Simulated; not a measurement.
Results of a calculation; reference values are marked as such.
Polarisability of neutral nobelium, [Rn] 5f14 7s2, at imaginary frequency. Code: a radial shooting solver on a logarithmic mesh with Libxc functionals. Model: scalar-relativistic Kohn-Sham, LB94 model potential, spin-polarised, spherical densities, finite nucleus; Fermi nuclear charge, rms radius 5.9 fm (estimated from 0.836 A^(1/3) + 0.57 fm). Response by self-consistent Sternheimer equations with the Hartree and adiabatic LDA kernel, the relativistic mass of each level held fixed and spin-orbit coupling left out.

| w (hartree) | alpha1(iw) (bohr^3) | alpha2(iw) (bohr^5) |
|---|---|---|
| 0.00266 | 72.81 | 1213 |
| 0.0143 | 72.41 | 1204 |
| 0.0360 | 70.22 | 1161 |
| 0.0697 | 64.07 | 1041 |
| 0.118 | 52.81 | 834.6 |
| 0.186 | 38.80 | 594.0 |
| 0.280 | 26.19 | 384.6 |
| 0.413 | 17.06 | 232.6 |
| 0.605 | 11.13 | 133.7 |
| 0.892 | 7.328 | 73.50 |
| 1.35 | 4.731 | 38.47 |
| 2.12 | 2.834 | 18.64 |
| 3.59 | 1.461 | 7.811 |
| 6.94 | 0.5674 | 2.491 |
| 17.5 | 0.1263 | 0.4536 |

Static values: alpha1 = 72.83 bohr^3 (10.79 angstrom^3; uncoupled 125.0), alpha2 = 1213 bohr^5, alpha3 = 19240 bohr^7. C6 = 859.6, C8 = 65850, triple-dipole C9 = 43350 atomic units. One-pole (London) frequency 4 C6 / (3 alpha1^2) = 0.216 hartree, against 0.286 for minus the highest occupied eigenvalue. Recommended static value: 110 bohr^3 (Schwerdtfeger and Nagle, 2023 table).

The run behind this took 4.4 s of wall time on one thread (processor not recorded).
